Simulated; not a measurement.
Values are calculated unless marked as measured or tabulated.
Task: These are the eigenvalues of the occupied orbitals of an atom or ion with whole-number occupations (eV). Level of theory: scalar-relativistic Kohn-Sham, PBEsol, spin-polarised, spherical densities, finite nucleus; Fermi nuclear charge, rms radius of each element as measured or else 0.836 A^(1/3) + 0.57 fm (a radial shooting solver on a logarithmic mesh with Libxc functionals).

orbital  eigenvalue
1s        -101303.7
2s        -18558.06
2p        -15701.91
3s        -4599.059
3p        -3793.671
3d        -3031.974
4s        -1133.576
4p        -869.8031
4d        -583.3962
4f        -272.4199
5s        -249.5234
5p        -171.4478
5d         -85.3699
6s         -54.7090
6p         -36.8953

Which element is it, and in what charge state? The configuration may be excited.

Result: Z = 87, francium, charge +3: Fr3+ in [Xe] 4f14 5d10 6p(up 2, down 2) 6s(up 1, down 1). The list shows which subshells hold electrons but not how many an open one holds; the 1s level, -3722.8 hartree, gives Z - s = 86.3 by -(Z - s)^2/2, which with screening and relativity narrows Z to a few neighbours, and the depths of the outer levels then fix element, charge and occupations together.

Cost: the calculation behind this took 0.37 s (wall time) on one thread (processor not recorded).
